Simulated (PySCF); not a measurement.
## Telling isomers of C5HF3O3 apart by NMR

PySCF calculation with GFN2-xTB structure and NMR shieldings at PBE0/pcSseg-1/GIAO; averaged over atoms made equivalent by symmetry, fast rotation or ring inversion, gas phase, no relativistic terms, one computed conformer.

References, each an isolated molecule treated in the same way: TMS for ¹H (σref 31.72) and ¹³C (σref 186.93). Splittings of carbon signals by F and P are missing where no couplings were computed. Where no couplings were computed, multiplicities follow the n + 1 count of equivalent neighbours, and m marks all less simple cases (inequivalent or close neighbours, rings, F or P nearby). Shifts are as computed. Against solution values, carbons near 30 ppm lie about +3 ppm off and those near 130 ppm about +5 ppm. Of 1211 compounds with measured shifts, 218 miss one by over three times the rms of a fit or turn the order of signals round; such compounds aren't used in these exercises.

(1) Tabulate the signals of `O=C1C=C(C(F)(F)F)C(=O)O1`, `O=c1c(F)c(OC(F)F)c1=O`, `O=c1occ(C(F)=C(F)F)o1` and their relative energies.

(2) What is the quickest way to tell O=c1c(F)c(OC(F)F)c1=O from O=c1occ(C(F)=C(F)F)o1?

(3) What is the quickest way to tell O=C1C=C(C(F)(F)F)C(=O)O1 from O=c1occ(C(F)=C(F)F)o1?

(4) What is the quickest way to tell O=C1C=C(C(F)(F)F)C(=O)O1 from O=c1c(F)c(OC(F)F)c1=O?

Answers

(1) 
| SMILES | carbon types | δC | δH | E rel. (kcal/mol) |
| --- | --- | --- | --- | --- |
| O=C1C=C(C(F)(F)F)C(=O)O1 | 4×C 1×CH | 167.4, 165.1, 147.0, 142.5, 128.3 | 7.14 (m, 1H) | 0.0 |
| O=c1c(F)c(OC(F)F)c1=O | 4×C 1×CH | 201.1, 196.1, 192.2, 187.7, 120.8 | 7.77 (m, 1H) | 51.1 |
| O=c1occ(C(F)=C(F)F)o1 | 4×C 1×CH | 166.6, 156.2, 140.7, 133.0, 129.5 | 7.27 (m, 1H) | 41.0 |

Energies are electronic energies at PBE0/pcSseg-1 on these geometries, without zero-point or thermal terms, each for the one conformer computed, which needn't be the lowest.

(2) Both give the same number of carbon signals, with the same numbers of each carbon type, so the positions decide. The first has a unsaturated ring carbon (C) at 201.1 ppm, the second a fully substituted alkene carbon (C) at 129.5 ppm. Their most deshielded carbons lie at 201.1 and 166.6 ppm. In the proton spectra the most deshielded non-exchanging signals are 7.77 (m, 1H) and 7.27 (m, 1H).

(3) Both give the same number of carbon signals, with the same numbers of each carbon type, so the positions decide. The first has a β carbon of a C=C–C=O unit (CH) at 142.5 ppm, the second a unsaturated ring CH at 133.0 ppm. Their most deshielded carbons lie at 167.4 and 166.6 ppm.

(4) Both give the same number of carbon signals, with the same numbers of each carbon type, so the positions decide. The first has a CF3 carbon (C) at 128.3 ppm, the second a unsaturated ring carbon (C) at 201.1 ppm. Their most deshielded carbons lie at 167.4 and 201.1 ppm. In the proton spectra the most deshielded non-exchanging signals are 7.14 (m, 1H) and 7.77 (m, 1H).

Cost: 3 timed runs behind this (PBE0/pcSseg-1 NMR shielding; inputs of 12 atoms) took 28 to 50 s of wall time each, on one thread of Arm Neoverse N1 or Arm Neoverse V1. The hosts were shared with other jobs, which can slow a run.
